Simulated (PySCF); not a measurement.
From one molecule to another.

First species: C7H13P.
Geometry (GFN2-xTB, Å), atoms numbered from 1 in this order:
```xyz
21
C7H13P angstrom
C      3.6898   -0.6799    1.4144
C      2.7179   -0.7694    0.7205
C      1.5347   -0.8491   -0.0993
P      0.0578   -0.1652    0.8374
C      0.6557    1.5855    0.9208
C     -1.1169   -0.0009   -0.6245
C     -1.5735   -1.3814   -1.0862
C     -2.3237    0.8357   -0.2110
H      4.5497   -0.6160    2.0114
H      1.3364   -1.8968   -0.3422
H      1.6814   -0.2829   -1.0258
H      1.5960    1.5905    1.4701
H      0.8138    2.0039   -0.0733
H     -0.0634    2.1945    1.4644
H     -0.5916    0.5041   -1.4466
H     -2.3038   -1.2882   -1.8893
H     -2.0393   -1.9168   -0.2607
H     -0.7406   -1.9760   -1.4554
H     -2.0265    1.8408    0.0796
H     -3.0306    0.9143   -1.0363
H     -2.8322    0.3702    0.6316
```

Second species: C7H14P2.
SMILES: `C=C(C)/P=P/[C@@H](C)CC`

Levels: PBE0/pcSseg-1 for dipole moment, HOMO energy, LUMO energy and HOMO–LUMO gap; GFN2-xTB for rotational constant A and rotational constant C. Geometries: GFN2-xTB. All species are isolated and taken at one optimised geometry, non-relativistic unless stated; the electronic structure was computed with PySCF and density fitting.

Dipoles, sizes and rotational constants follow the conformer. The torsions of the flexible species, by atom-mapped SMILES:
- `[CH:1]#[C:2][CH2:3][P:4]([CH3:5])[CH:6]([CH3:7])[CH3:8]`: C2–C3–P4–C5 66°, C3–P4–C6–C7 72°
- `[CH2:1]=[C:2]([CH3:3])/[P:4]=[P:5]/[C@@H:6]([CH3:7])[CH2:8][CH3:9]`: C1–C2–P4–P5 -179°, P4–P5–C6–C7 142°, P5–C6–C8–C9 174°

Values for the first species:

* Dipole moment: 1.58 D
* HOMO energy: -6.70 eV
* LUMO energy: 0.79 eV
* HOMO–LUMO gap: 7.49 eV
* Rotational constant A: 3.335 GHz
* Rotational constant C: 0.817 GHz

Estimate the same properties for the second species, and the change in each.

```json
{"property": "dipole moment", "first": "1.58 D", "second": "0.17 D", "second less first": "-1.41 D"}
{"property": "HOMO energy", "first": "-6.70 eV", "second": "-6.73 eV", "second less first": "-0.03 eV"}
{"property": "LUMO energy", "first": "0.79 eV", "second": "-2.48 eV", "second less first": "-3.27 eV"}
{"property": "HOMO–LUMO gap", "first": "7.49 eV", "second": "4.25 eV", "second less first": "-3.24 eV"}
{"property": "rotational constant A", "first": "3.335 GHz", "second": "2.640 GHz", "second less first": "-0.695 GHz"}
{"property": "rotational constant C", "first": "0.817 GHz", "second": "0.487 GHz", "second less first": "-0.330 GHz"}
```

On the first: A dipole of 1.58 D is allowed in C1, and pure rotational transitions are dipole-allowed. The dipole equals about 5.3 × 10⁻³⁰ C·m (1 D = 3.33564 × 10⁻³⁰ C·m).

On the second: A dipole of 0.17 D is allowed in C1, and pure rotational transitions are dipole-allowed. In atomic units the dipole is 0.07 e·bohr (1 au = 2.5417 D).

Cost: of two timed runs behind this (PBE0/pcSseg-1 NMR shielding; inputs of 21 to 23 atoms), the shorter needed 39 s of wall time and the longer 59 s, on one thread of Arm Neoverse V1 or Intel Xeon Platinum 8375C. The hosts were shared with other jobs.
